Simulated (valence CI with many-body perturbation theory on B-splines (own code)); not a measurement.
Basis-set convergence for Mt46+

Calculated by configuration interaction combined with many-body perturbation theory (CI+MBPT): three valence electrons over a frozen Dirac-Fock core [Kr] 4d10 4f14, a basis of 9 s, 9 p, 8 d, 6 f, 3 g, 1 h functions for each j, with the one-electron correlation potential Σ1 (screened to all orders), the two-electron term Σ2, the three-electron term Σ3, Breit, model QED; selected single and double excitations, second order for the rest, scaled by the run's own slope (own B-spline code, finite nucleus).

No measured spectrum was set against this ion. As an estimate, large intervals hold to a few tenths of a per cent, small ones and those within an open d or f shell to about a per cent. The list stops below the first excitations out of the core. The start configuration was taken from a lighter ion of the sequence.

The reference run has the lowest level (5s^2 5p1/2) J=1/2 and an ionisation energy of 2099.01 eV. Its largest variational space holds 4179 state functions.

Levels are named by their leading jj configuration (3d3/2^4 stands for four electrons in 3d with j = 3/2), which in mixed levels can hold well under half, so a name can repeat and another be missing. Letters in brackets count levels of one name in rising energy.

Changed runs:
A. basis 6 s, 6 p, 5 d, 3 f, 1 g
B. basis 5 s, 5 p, 4 d, 2 f

Excitation energies of the reference run in cm⁻¹, and shifts in cm⁻¹:

```tsv
Level	Reference	A	B
(5s 5p1/2^2) J=1/2	855669	+8.1	+54
(5s^2 5p3/2) J=3/2	1837310	-102	-182
(5s 5p1/2 5p3/2) J=3/2 [a]	2596950	-283	-640
(5s 5p1/2 5p3/2) J=5/2	2657140	-138	-211
(5s 5p1/2 5p3/2) J=3/2 [b]	2729320	-28	+101
(5s 5p1/2 5p3/2) J=1/2	2734470	-41	+30
Ionisation energy (eV)	2099.01	-0.044	-0.10
```

Run times: 3 timed runs behind this needed 59 to 75 s of wall time each, on one thread of Arm Neoverse V2. The hosts were shared with other jobs, which can slow a run.
